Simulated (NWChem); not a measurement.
|  | SMILES | formula | geometry optimised at |
|---|---|---|---|
| A | C(#N)[C@@H]([SiH3])C | C3H7NSi | B3LYP/6-31G* (spherical d) |
| B | C=C=C1OCO1 | C4H4O2 | B3LYP/6-31G* (spherical d) |
| C | N[Se][SeH] | NH3Se2 | PBE-D3(BJ)/def2-SVP |
| D | [OH][Al]([Cl])[Br] | AlHOBrCl | PBE-D3(BJ)/def2-SVP |

### Question
Rank by dipole moment, lowest first, as NWChem gives it at Hartree-Fock/pcseg-1. Flexible species stand in one conformer each, which need not be the lowest.

### Answer
B (0.83 D), C (1.77 D), D (2.18 D), A (4.36 D)
